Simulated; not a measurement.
Results of a calculation; reference values are marked as such.
Charge is removed step by step from the 6d down level of Ts, starting from [Rn] 5f14 6d(up 5, down 5) 7s2 7p5. Code: a radial shooting solver on a logarithmic mesh with Libxc functionals. Model: scalar-relativistic Kohn-Sham, r2SCAN, spin-polarised, spherical densities, finite nucleus; open shells are filled with parallel spins first (spin-orbit coupling, left out, can overturn this in heavy ions); meta-GGA in the generalised Kohn-Sham scheme; Fermi nuclear charge, rms radius 6.13 fm (estimated from 0.836 A^(1/3) + 0.57 fm).

| removed (e) | E - E(0) (eV) | eigenvalue (eV) | E minus straight line (eV) |
|---|---|---|---|
| 0 | 0.000 | -31.991 | 0.000 |
| 0.1 | 3.251 | -33.068 | -0.505 |
| 0.2 | 6.610 | -34.161 | -0.902 |
| 0.3 | 10.080 | -35.270 | -1.189 |
| 0.4 | 13.661 | -36.392 | -1.364 |
| 0.5 | 17.354 | -37.529 | -1.426 |
| 0.6 | 21.162 | -38.679 | -1.374 |
| 0.7 | 25.086 | -39.841 | -1.207 |
| 0.8 | 29.126 | -41.015 | -0.923 |
| 0.9 | 33.284 | -42.200 | -0.521 |
| 1 | 37.561 | -43.396 | 0.000 |

Removing the whole electron costs 37.561 eV by Delta-SCF, against 31.991 eV from minus the eigenvalue at the starting occupation. Slater's transition state (half an electron removed) gives 37.529 eV. Integrating minus the eigenvalue over the occupation (Janak's theorem) gives 37.584 eV. In this scalar-relativistic scheme the density is built from large components alone, so the theorem holds only approximately. The mean slope of the eigenvalue, de/dn, is 11.4 eV per electron.

Run times: 11 timed runs behind this took 0.3 to 0.42 s of wall time each (median 0.34 s), on one thread (processor not recorded).
